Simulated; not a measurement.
Ca VIII, 13 electrons, occupied as [He] 2s2 2p(1/2: 1, 3/2: 4) 3s2 3p(1/2: 2, 3/2: 0) (not the ground configuration). Calculated with a radial shooting solver on a logarithmic mesh with Libxc functionals: Dirac Kohn-Sham, relativistic LDA (MacDonald-Vosko exchange, VWN5 correlation), spin-unpolarised, spherical densities, finite nucleus; Fermi nuclear charge, rms radius 3.4776 fm.

Normalised radial functions P(r) = r R(r) (large component), r in bohr:

r          2p1/2    3p3/2
0.004413  0.0059   0.0021
0.006225  0.0110   0.0041
0.008781  0.0206   0.0080
0.01239   0.0384   0.0152
0.01747   0.0711   0.0288
0.02445   0.1280   0.0525
0.03449   0.2282   0.0945
0.04865   0.3926   0.1633
0.06862   0.6422   0.2670
0.0968    0.9799   0.4030
0.1355    1.3507   0.5382
0.1911    1.6532   0.6041
0.2695    1.7052   0.4804
0.3802    1.4003   0.0782
0.5363    0.8471  -0.5264
0.7504    0.3485  -1.0099
1.059     0.0805  -1.0413
1.493     0.0085  -0.6220
2.106     0.0003  -0.1936
2.971     0.0000  -0.0255

2p1/2: eigenvalue -505.68 eV, 0 radial nodes, <r> = 0.316 bohr, 90 % of the charge inside 0.519 bohr. 3p3/2 (empty): eigenvalue -143.17 eV, 1 radial node at r = 0.399 bohr, <r> = 1.01 bohr, 90 % of the charge inside 1.51 bohr.

Timing: the run behind this took 0.08 s on one thread (processor not recorded).
